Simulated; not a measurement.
Reaction (homolysis of the Ge–N bond): `C[N]([GeH3])[SiH2]F` → `[GeH3]`• + `C[N][SiH2]F`•

Isolated molecules relaxed with PBE0-D4/def2-TZVP; ΔE leaves out vibrations. CCSD(T)/CBS is the MP2 limit (def2-TZVPP, def2-QZVPP) plus CCSD(T) − MP2 in def2-TZVPP, frozen cores. DFT in def2-TZVPP. B3LYP here is the variant with VWN-RPA as its local correlation; programs differ in this. HSE06 is defined as in plane-wave codes. Open shells (•) are unrestricted, without spin–orbit coupling. For Ge outer-core shells are correlated without core-valence functions, which leaves a few kJ/mol of doubt a bond. Scalar relativity is left out up to krypton. Each species was taken in one conformer, which may not be the lowest.

| level | ΔE (eV) | difference from CCSD(T)/CBS |
| --- | --- | --- |
| revPBE-D4 | 3.65 | -0.47 |
| BLYP-D4 | 3.63 | -0.49 |
| B97M-V | 3.80 | -0.32 |
| CAM-B3LYP-D4 | 3.82 | -0.30 |
| ωB97M-V | 3.92 | -0.20 |
| PBE | 3.63 | -0.49 |
| r2SCAN | 3.60 | -0.52 |
| B3LYP | 3.52 | -0.60 |
| r2SCANh | 3.60 | -0.52 |
| r2SCAN0 | 3.61 | -0.51 |
| HSE06 | 3.69 | -0.43 |
| LC-ωPBE | 3.81 | -0.31 |
| HF/def2-SVP | 2.82 | -1.30 |
| HF/def2-TZVPP | 2.69 | -1.43 |
| SCS-MP2/def2-QZVPP | 4.28 | 0.16 |
| HF/CBS(def2) | 2.67 | -1.45 |
| CCSD(T)/CBS | 4.12 | 0 |

Largest T1 diagnostic among the species: 0.015.

In def2-TZVPP, CCSD(T) changes the Hartree–Fock value by +1.33 eV (the triples alone add +0.12 eV) and MP2 changes it by +1.66 eV; breaking electron pairs costs correlation energy, which Hartree–Fock lacks. Leaving LDA and LC-ωPBE aside and taking each functional with its dispersion term where it has one, the values, not all of them listed here, spread over 0.37 eV, from r2SCAN-D4 to PBE-QIDH. LDA lies +0.74 eV from PBE without D4, its usual overbinding.

CCSD(T)/CBS has its own doubt, a few kJ/mol and more with outer-core shells, so smaller differences from it don't rank the levels.

Wall-clock times of runs on species here (4 to 13 atoms): BLYP-D4/def2-TZVPP single point (3 runs), 0.6 to 8 s each on 2 to 4 threads, plus one NVIDIA H100 GPU for one of the runs; PBE0-D4/def2-TZVP vibrational analysis (3 runs), 6.5 s to 2 min each on 2 to 4 threads, plus one NVIDIA H100 GPU for one of the runs. The processor was Arm Neoverse V2 (where recorded). Some hosts and some GPUs were shared, and the program was a development build.
